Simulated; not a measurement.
def2 core potentials replace the inner electrons of In, Sb.

# In7Sb7H20 rod of 2 cages (charge 0, multiplicity 1)

Computed with PBE-D3(BJ)/def2-SVP.

```json
{
  "HOMO": "-5.64 eV",
  "dipole_moment": "8.35 D",
  "LUMO": "-2.74 eV",
  "HOMO–LUMO gap": "2.90 eV",
  "vertical ionisation energy (Delta-SCF)": "7.23 eV",
  "total_energy": "-3024.8562 Ha",
  "cost": "very roughly 70 core-minutes"
}
```

Bonded distances (Å): In1–Sb2 2.831, In1–Sb3 2.831, In1–Sb4 2.945, In1–H15 1.744, Sb2–In5 2.959, Sb2–In7 2.831, Sb2–H16 1.724, Sb3–In6 2.959, Sb3–In8 2.831, Sb3–H17 1.724, Sb4–In9 2.864, Sb4–H18 1.721, Sb4–H19 1.721, In5–Sb10 2.879, In5–H20 1.741, In5–H21 1.740, In6–Sb10 2.879, In6–H22 1.741, In6–H23 1.740, In7–Sb11 2.832, In7–Sb12 2.947, In7–H24 1.744, In8–Sb11 2.832, In8–Sb13 2.947, In8–H25 1.744, In9–Sb12 2.865, In9–Sb13 2.865, In9–H26 1.737, Sb10–In14 2.879, Sb10–H27 1.726, Sb11–In14 2.958, Sb11–H28 1.724, Sb12–H29 1.721, Sb12–H30 1.721, Sb13–H31 1.721, Sb13–H32 1.721, In14–H33 1.741, In14–H34 1.741. Angles (°): Sb2–In1–Sb3 104.2, Sb2–In1–Sb4 106.1, Sb2–In1–H15 118.1, Sb3–In1–Sb4 106.1, Sb3–In1–H15 118.1, Sb4–In1–H15 103.0, In1–Sb2–In5 111.6, In1–Sb2–In7 114.9, In1–Sb2–H16 103.1, In5–Sb2–In7 111.4, In5–Sb2–H16 112.3, In7–Sb2–H16 103.0, In1–Sb3–In6 111.6, In1–Sb3–In8 114.9, In1–Sb3–H17 103.1, In6–Sb3–In8 111.4, In6–Sb3–H17 112.3, In8–Sb3–H17 103.0, In1–Sb4–In9 126.3, In1–Sb4–H18 110.7, In1–Sb4–H19 110.7, In9–Sb4–H18 104.8, In9–Sb4–H19 104.8, H18–Sb4–H19 94.9, Sb2–In5–Sb10 93.7, Sb2–In5–H20 103.6, Sb2–In5–H21 103.0, Sb10–In5–H20 110.6, Sb10–In5–H21 110.7, H20–In5–H21 128.5, Sb3–In6–Sb10 93.7, Sb3–In6–H22 103.6, Sb3–In6–H23 103.0, Sb10–In6–H22 110.6, Sb10–In6–H23 110.7, H22–In6–H23 128.5, Sb2–In7–Sb11 104.3, Sb2–In7–Sb12 106.1, Sb2–In7–H24 118.2, Sb11–In7–Sb12 106.0, Sb11–In7–H24 118.2, Sb12–In7–H24 102.9, Sb3–In8–Sb11 104.3, Sb3–In8–Sb13 106.1, Sb3–In8–H25 118.2, Sb11–In8–Sb13 106.0, Sb11–In8–H25 118.2, Sb13–In8–H25 102.9, Sb4–In9–Sb12 96.4, Sb4–In9–Sb13 96.4, Sb4–In9–H26 120.6, Sb12–In9–Sb13 96.0, Sb12–In9–H26 120.7, Sb13–In9–H26 120.7, In5–Sb10–In6 117.7, In5–Sb10–In14 117.7, In5–Sb10–H27 98.8, In6–Sb10–In14 117.7, In6–Sb10–H27 98.8, In14–Sb10–H27 98.8, In7–Sb11–In8 114.8, In7–Sb11–In14 111.6, In7–Sb11–H28 103.0, In8–Sb11–In14 111.6, In8–Sb11–H28 103.0, In14–Sb11–H28 112.3, In7–Sb12–In9 126.4, In7–Sb12–H29 110.6, In7–Sb12–H30 110.6, In9–Sb12–H29 104.6, In9–Sb12–H30 105.0, H29–Sb12–H30 94.9, In8–Sb13–In9 126.4, In8–Sb13–H31 110.6, In8–Sb13–H32 110.6, In9–Sb13–H31 104.6, In9–Sb13–H32 105.0, H31–Sb13–H32 94.9, Sb10–In14–Sb11 93.6, Sb10–In14–H33 110.7, Sb10–In14–H34 110.7, Sb11–In14–H33 103.3, Sb11–In14–H34 103.3, H33–In14–H34 128.3.
